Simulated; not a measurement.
`CBNC[SiH3]` + `[NH2][AlH2]` → `CB[NH][AlH2]` + `NC[SiH3]`  (ligand exchange at a B–N bond)

Gas-phase electronic energies from the program, PBE0-D4/def2-TZVP geometries. CBS: MP2 limit from def2 TZ/QZ plus the TZ coupled-cluster correction, frozen cores. This one scheme is used for every species. Functionals use def2-TZVPP. B3LYP here is the variant with VWN-RPA as its local correlation; programs differ in this. Each species was taken in one conformer, which may not be the lowest. Close contacts that the SMILES don't draw, and that count in the energies: H···Al 1.95 Å in `CB[NH][AlH2]`.

`CBNC[SiH3]`:

```xyz
15

C    -0.362   -1.915   -1.823
B     0.409   -1.133   -0.702
N    -0.260   -0.377    0.255
C     0.333    0.415    1.315
Si    0.016    2.263    1.081
H    -0.035   -1.583   -2.814
H    -1.450   -1.811   -1.776
H    -0.124   -2.983   -1.778
H     1.609   -1.161   -0.630
H    -1.268   -0.321    0.217
H    -0.032    0.096    2.299
H     1.411    0.238    1.313
H     0.672    2.738   -0.164
H    -1.451    2.495    0.964
H     0.531    3.038    2.243
```

`[NH2][AlH2]`:

Z-matrix (Å, degrees):
```
N
Al 1 1.766
H 1 1.007 2 124.9
H 1 1.007 2 124.9 3 180.0
H 2 1.583 1 117.9 3 -180.0
H 2 1.583 1 117.9 3 0.0
```

`CB[NH][AlH2]`:

```xyz
11

C    -0.842    1.461    0.725
B    -0.122    0.223    0.106
N    -0.406   -1.120    0.036
Al    1.138   -1.438   -0.888
H    -1.045    2.214   -0.043
H    -0.202    1.948    1.467
H    -1.786    1.197    1.206
H     0.984    0.461   -0.475
H    -1.226   -1.552    0.423
H     2.424   -1.901   -0.086
H     1.082   -1.492   -2.471
```

`NC[SiH3]`:

Cartesian coordinates in Å:
```
N -0.363 0.878 -1.178
C -0.709 0.048 -0.031
Si 0.839 -0.760 0.674
H 0.250 1.635 -0.905
H -1.187 1.296 -1.592
H -1.368 -0.761 -0.366
H -1.249 0.570 0.776
H 1.842 0.293 0.998
H 1.440 -1.704 -0.303
H 0.506 -1.495 1.926
```

(1) Is it downhill or uphill in electronic energy at CCSD(T)/CBS, and by how much? (Best estimate.)

(2) What do these levels give: PBE-D4, B3LYP-D4, ωB97X-V, B3LYP, HF/def2-TZVPP, SCS-MP2/def2-TZVPP, HF/def2-QZVPP, MP2/def2-QZVPP, SCS-MP2/def2-QZVPP, HF/CBS(def2), MP2/CBS(def2), CCSD/CBS(def2)? (An estimate is asked.)

Largest T1 diagnostic among the species: 0.012.

Results:

(1) Computed: Uphill: ΔE = +7.6 kcal/mol.

(2) The calculation gave: PBE-D4 7.1, B3LYP-D4 9.3, ωB97X-V 7.7, B3LYP 9.2, HF/def2-TZVPP 9.7, SCS-MP2/def2-TZVPP 8.3, HF/def2-QZVPP 9.6, MP2/def2-QZVPP 7.8, SCS-MP2/def2-QZVPP 8.2, HF/CBS(def2) 9.5, MP2/CBS(def2) 7.8, CCSD/CBS(def2) 7.9 kcal/mol.

In def2-TZVPP, CCSD(T) changes the Hartree–Fock value by −1.9 kcal/mol (the triples alone add −0.3 kcal/mol) and MP2 changes it by −1.7 kcal/mol.

Wall-clock times of runs on species here (6 to 15 atoms): PBE-D4/def2-TZVPP single point (4 runs), 1.7 to 3.3 s each on 2 to 4 threads; B3LYP-D4/def2-TZVPP single point (4 runs), 2.9 to 5.5 s each on 2 to 4 threads; wB97X-V/def2-TZVPP single point (4 runs), 4 to 11 s each on 2 to 4 threads; MP2/def2-QZVPP single point (3 runs), 14 to 28 s each on 2 to 4 threads; CCSD(T)/def2-QZVPP single point, 77 s on 2 threads; CCSD(T)/def2-TZVPP single point (4 runs), 8 s to 6.8 min each on 2 to 4 threads. They ran on Arm Neoverse V2 or Intel Xeon 6975P-C (where recorded). Some hosts were shared with other jobs. The program was a development build.
